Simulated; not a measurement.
Valence configurations of Bk I (all share [Rn]). All-electron calculation, Dirac Kohn-Sham, BLYP, spin-unpolarised, spherical densities, finite nucleus; open shells are shared between the two j in proportion to 2j + 1; Fermi nuclear charge, rms radius 5.82 fm (estimated from 0.836 A^(1/3) + 0.57 fm). Program: a radial shooting solver on a logarithmic mesh with Libxc functionals. Energies are relative to 5f9 7s2; eigenvalues in eV.

[
 {"valence": "5f9 7s2", "E (eV)": "0.000", "e(5f5/2)": "-4.081", "e(5f7/2)": "-2.629", "e(6d3/2)": "-", "e(6d5/2)": "-", "e(7p1/2)": "-"},
 {"valence": "5f9 6d1 7s1", "E (eV)": "3.028", "e(5f5/2)": "-3.868", "e(5f7/2)": "-2.419", "e(6d3/2)": "-1.067", "e(6d5/2)": "-0.701", "e(7p1/2)": "-"},
 {"valence": "5f9 7s1 7p1", "E (eV)": "3.162", "e(5f5/2)": "-5.738", "e(5f7/2)": "-4.282", "e(6d3/2)": "-", "e(6d5/2)": "-", "e(7p1/2)": "-2.022"},
 {"valence": "5f8 6d1 7s2", "E (eV)": "3.853", "e(5f5/2)": "-8.032", "e(5f7/2)": "-6.481", "e(6d3/2)": "-2.169", "e(6d5/2)": "-1.589", "e(7p1/2)": "-"},
 {"valence": "5f8 7s2 7p1", "E (eV)": "5.037", "e(5f5/2)": "-10.605", "e(5f7/2)": "-9.047", "e(6d3/2)": "-", "e(6d5/2)": "-", "e(7p1/2)": "-2.451"},
 {"valence": "5f9 6d2", "E (eV)": "6.083", "e(5f5/2)": "-3.788", "e(5f7/2)": "-2.340", "e(6d3/2)": "-1.132", "e(6d5/2)": "-0.784", "e(7p1/2)": "-"},
 {"valence": "5f8 6d3", "E (eV)": "9.409", "e(5f5/2)": "-6.932", "e(5f7/2)": "-5.387", "e(6d3/2)": "-1.673", "e(6d5/2)": "-1.182", "e(7p1/2)": "-"},
 {"valence": "5f7 6d2 7s1 7p1", "E (eV)": "14.574", "e(5f5/2)": "-13.528", "e(5f7/2)": "-11.880", "e(6d3/2)": "-4.382", "e(6d5/2)": "-3.584", "e(7p1/2)": "-2.447"},
 {"valence": "5f6 6d2 7s2 7p1", "E (eV)": "23.538", "e(5f5/2)": "-18.993", "e(5f7/2)": "-17.246", "e(6d3/2)": "-6.162", "e(6d5/2)": "-5.152", "e(7p1/2)": "-2.813"}
]

NIST lists [Rn] 5f9 7s2 as the ground configuration; this level of theory agrees among the configurations tried. The energies are those of spherical spin-averaged densities, not of single terms. No valid solution was reached for [Rn] 5f10 7s1.

Run times: 10 timed runs behind this (1 unconverged or failed) lasted 0.32 to 3.3 s of wall time each (median 0.39 s), on one thread (processor not recorded).
